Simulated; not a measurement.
Reactions of `FC[SiH2]CF`.

Computed with an electronic-structure code on PBE0-D4/def2-TZVP structures; ΔE is electronic, products minus reactants. CCSD(T)/CBS is the MP2 limit (def2-TZVPP, def2-QZVPP) plus CCSD(T) − MP2 in def2-TZVPP, frozen cores. This one scheme is used for every species. Functionals use def2-TZVPP. Elements past krypton have def2 core potentials. For I, Sn outer-core shells are correlated without core-valence functions, which leaves a few kJ/mol of doubt a bond. One conformer a species, not always the lowest.

```
                                                  reaction  CCSD(T)/CBS(def2) (eV)
`FC[SiH2]CF` + `[NH2][SnH3]` → `FC[NH][SnH3]` + `FC[SiH3]`                    0.07
                `FC[SiH2]CF` + CH₃SH → `FC[SiH2]CS` + `CF`                   -0.21
                              `FC[SiH2]CF` → `C[SiH](F)CF`                   -2.70
                     `FC[SiH2]CF` + H₂ → `FC[SiH3]` + `CF`                       ?
               `FC[SiH2]CF` + `OCF` → `FCOCF` + `FC[SiH3]`                       ?
                    `FC[SiH2]CF` + HI → `FC[SiH2]I` + `CF`                   -1.12
                    `FC[SiH2]CF` + HI → `FC[SiH2]CI` + H–F                       ?
                     `FC[SiH2]CF` + H₂ → `C[SiH2]CF` + H–F                   -1.46
                   `FC[SiH2]CF` + H₂S → `FC[SiH2]S` + `CF`                   -0.82
                             `FC[SiH2]CF` → `C[Si](C)(F)F`                   -5.66
```

Q: Fill in the missing values. (Best estimate.)

A: the program gave: `FC[SiH2]CF` + H₂ → `FC[SiH3]` + `CF`: -0.40 eV; `FC[SiH2]CF` + `OCF` → `FCOCF` + `FC[SiH3]`: +0.23 eV; `FC[SiH2]CF` + HI → `FC[SiH2]CI` + H–F: -0.84 eV.

Largest T1 diagnostic: 0.013, for `FC[NH][SnH3]`.

Wall times of runs on species here (2 to 12 atoms): PBE0-D4/def2-TZVPP single point (19 runs), 0.05 to 5.5 s each on 2 to 4 threads; CCSD(T)/def2-TZVPP single point (19 runs), 0.1 s to 8.8 min each on 2 to 4 threads, plus one NVIDIA H100 GPU for one of the runs. They ran on various AMD EPYC, Arm Neoverse and Intel Xeon processors (where recorded). Some hosts and some GPUs were shared with other jobs. The program was a development build.
